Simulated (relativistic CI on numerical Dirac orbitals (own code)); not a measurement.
## Inner-shell lines of Tb XLVI

These numbers are calculated, not measured: Dirac-Coulomb-Breit CI, orbitals from a KLI potential per configuration, model QED (radiative potential, 1s self-energy scaled to tabulated hydrogen-like ionisation energies), valence Slater integrals scaled by 0.85 (own radial code, finite nucleus).

CI space (outside the closed core 1s2 2s2 3s2 3p6): 2p6 3d2, 2p5 3d3, 2p5 3d2 4s, 2p5 3d2 4d. Levels of other configurations are missing.

The table holds the strongest lines. The upper levels have an inner-shell vacancy. Auger decay, open to those above the ionisation limit, is not computed, and radiative decays to configurations outside the model are missing too. Absolute energies can be off by a few tenths of a per cent, and at this charge the scaling can make term splittings too narrow, so close lines can change order. LS names give the leading component, which can be well under half, for lower levels too. Brackets number the levels in order of energy.

| E (eV) | Upper | Lower | A (s⁻¹) | gA (s⁻¹) |
| --- | --- | --- | --- | --- |
| 6534.8 | 2p5 3d3 3G°_5 [71] | 2p6 3d2 3F_4 [7] | 2.99e+14 | 3.29e+15 |
| 6543.6 | 2p5 3d3 3F°_4 [48] | 2p6 3d2 3F_3 [3] | 3.76e+14 | 3.38e+15 |
| 6549.7 | 2p5 3d3 1H°_5 [58] | 2p6 3d2 1G_4 [5] | 5.34e+14 | 5.87e+15 |
| 6551.3 | 2p5 3d3 3P°_2 [76] | 2p6 3d2 3P_2 [8] | 6.25e+14 | 3.12e+15 |
| 6552.5 | 2p5 3d3 1P°_1 [81] | 2p6 3d2 1S_0 [9] | 8.80e+14 | 2.64e+15 |
| 6555.0 | 2p5 3d3 3G°_3 [31] | 2p6 3d2 3F_2 [1] | 8.91e+14 | 6.24e+15 |
| 6555.4 | 2p5 3d3 3D°_3 [78] | 2p6 3d2 3P_2 [8] | 5.62e+14 | 3.94e+15 |
| 6555.7 | 2p5 3d3 3D°_1 [32] | 2p6 3d2 3F_2 [1] | 1.12e+15 | 3.37e+15 |
| 6557.3 | 2p5 3d3 3F°_2 [33] | 2p6 3d2 3F_2 [1] | 1.06e+15 | 5.32e+15 |
| 6557.6 | 2p5 3d3 1G°_4 [64] | 2p6 3d2 1G_4 [5] | 1.29e+15 | 1.16e+16 |
| 6557.8 | 2p5 3d3 3F°_4 [77] | 2p6 3d2 3F_4 [7] | 1.32e+15 | 1.19e+16 |
| 6558.1 | 2p5 3d3 1D°_2 [57] | 2p6 3d2 3F_3 [3] | 5.98e+14 | 2.99e+15 |
| 6558.5 | 2p5 3d3 3F°_3 [62] | 2p6 3d2 3P_2 [4] | 4.02e+14 | 2.81e+15 |
| 6558.7 | 2p5 3d3 3S°_1 [63] | 2p6 3d2 3P_2 [4] | 9.62e+14 | 2.89e+15 |
| 6562.5 | 2p5 3d3 3P°_1 [70] | 2p6 3d2 3P_1 [6] | 9.65e+14 | 2.90e+15 |
| 6563.2 | 2p5 3d3 1P°_1 [80] | 2p6 3d2 3P_2 [8] | 9.79e+14 | 2.94e+15 |
| 6563.3 | 2p5 3d3 3D°_2 [60] | 2p6 3d2 3F_3 [3] | 6.21e+14 | 3.11e+15 |
| 6563.4 | 2p5 3d3 3F°_3 [61] | 2p6 3d2 3F_3 [3] | 6.00e+14 | 4.20e+15 |
| 6563.6 | 2p5 3d3 3D°_2 [67] | 2p6 3d2 3P_2 [4] | 5.69e+14 | 2.85e+15 |
| 6564.0 | 2p5 3d3 1F°_3 [69] | 2p6 3d2 1G_4 [5] | 1.27e+15 | 8.90e+15 |
| 6566.6 | 2p5 3d3 3F°_3 [62] | 2p6 3d2 3F_3 [3] | 3.75e+14 | 2.63e+15 |
| 6567.2 | 2p5 3d3 3D°_3 [79] | 2p6 3d2 3F_4 [7] | 1.27e+15 | 8.89e+15 |
| 7245.8 | 2p5 3d3 3F°_2 [82] | 2p6 3d2 3F_2 [1] | 5.98e+14 | 2.99e+15 |
| 7246.1 | 2p5 3d3 3H°_4 [104] | 2p6 3d2 3F_4 [7] | 3.06e+14 | 2.75e+15 |
| 7253.4 | 2p5 3d3 3F°_3 [91] | 2p6 3d2 3P_2 [4] | 5.22e+14 | 3.65e+15 |
| 7254.2 | 2p5 3d3 3F°_4 [92] | 2p6 3d2 1G_4 [5] | 9.31e+14 | 8.38e+15 |
| 7257.5 | 2p5 3d3 3G°_5 [106] | 2p6 3d2 3F_4 [7] | 7.38e+14 | 8.12e+15 |
| 7257.5 | 2p5 3d3 3S°_1 [93] | 2p6 3d2 3P_2 [4] | 8.91e+14 | 2.67e+15 |
| 7257.7 | 2p5 3d3 3G°_4 [107] | 2p6 3d2 3F_4 [7] | 4.89e+14 | 4.41e+15 |
| 7258.2 | 2p5 3d3 3D°_2 [90] | 2p6 3d2 3F_3 [3] | 8.94e+14 | 4.47e+15 |
| 7258.5 | 2p5 3d3 3F°_3 [108] | 2p6 3d2 3F_4 [7] | 5.35e+14 | 3.74e+15 |
| 7260.4 | 2p5 3d3 3D°_3 [111] | 2p6 3d2 3P_2 [8] | 5.34e+14 | 3.74e+15 |
| 7261.4 | 2p5 3d3 3D°_1 [83] | 2p6 3d2 3F_2 [1] | 9.64e+14 | 2.89e+15 |
| 7262.6 | 2p5 3d3 3D°_3 [95] | 2p6 3d2 1G_4 [5] | 6.55e+14 | 4.58e+15 |
| 8258.4 | 2p5 3d2 4d 3G°_3 [211] | 2p6 3d2 3F_2 [1] | 3.95e+14 | 2.77e+15 |

The run behind this took 1.8 s on one thread (processor not recorded).
